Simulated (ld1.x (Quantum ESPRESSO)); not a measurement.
## Logarithmic derivatives: americium, RRKJ

americium (Am), norm-conserving RRKJ (Kleinman–Bylander form), made with ld1.x (Quantum ESPRESSO) 7.5 (PBE, scalar-relativistic). Core [Xe] 4f14 5d10, reference 5f7 6s2 6p6 6d0 7s2 7p0. Waves: 6p (bound): rc 2.40 bohr; 6d (bound, empty): rc 3.85 bohr; 5f (bound): rc 1.10 bohr; 6s (bound): rc 2.45 bohr. Local part: the s channel. Core correction: none.

Occupied shells without a wave of their own: 7s. They enter only through the test configuration that unscreens the potential.

The phase is arctan(r·u′/u) with u = r·R(r), unwrapped; energies in Ry, scanned from -6 to 5 Ry. A pole is an energy at which the radial function vanishes at the test radius. The pseudo phase is shifted by a multiple of π to meet the all-electron one at the reference energy, and phase errors are pseudo minus all-electron; the curves can meet again beyond the range given. Levels narrower than the energy grid can be missing from the lists of poles.

**Question.** For each channel, where are the poles, and over which energies does the pseudopotential scatter like the atom?

**Answer.**

| channel | radius (bohr) | reference energy (Ry) | poles, all-electron | poles, pseudo | unbroken range about the reference energy with phases within 0.05 rad | phase error 1 Ry above the reference energy (rad) |
| --- | --- | --- | --- | --- | --- | --- |
| s | 4.22 | -3.74 | 0.33, 3.74 | -0.12, 2.36 | below -0.8 | +0.001 |
| p | 4.22 | -1.68 | -1.66, 1.22, 5.00 | -1.58, 1.09, 4.13 | not even at the reference energy | -3.131 |
| d | 4.22 | -0.09 | 0.19, 2.69 | 0.26, 2.78 | not even at the reference energy | +0.096 |
| f | 4.22 | -0.19 | -0.17, 1.88, 4.96 | -0.06, 1.81, 4.80 | not even at the reference energy | -3.012 |

An occupied level of the Bessel-basis test differs from the generator's by 0.06 Ry, so cutoffs and ghosts were not judged. The potential misses its own reference levels by up to 1.7 eV, so it is not fit for use.

Phases in the d channel:

```tsv
E (Ry)	all-electron	pseudo
-6.00	1.474	1.474
-5.48	1.469	1.469
-4.96	1.464	1.464
-4.44	1.458	1.458
-3.92	1.450	1.451
-3.40	1.441	1.442
-2.88	1.429	1.430
-2.36	1.414	1.415
-1.84	1.392	1.394
-1.32	1.356	1.360
-0.80	1.281	1.291
-0.28	0.851	0.971
0.24	-1.612	-1.556
0.76	-1.921	-1.865
1.28	-3.506	-3.036
1.80	-4.500	-4.451
2.32	-4.655	-4.638
2.84	-4.731	-4.720
3.36	-4.798	-4.789
3.88	-4.906	-4.901
4.40	-5.399	-5.606
4.92	-7.468	-7.593
```

The calculation behind this needed 9.6 s of wall time on one thread (processor not recorded).
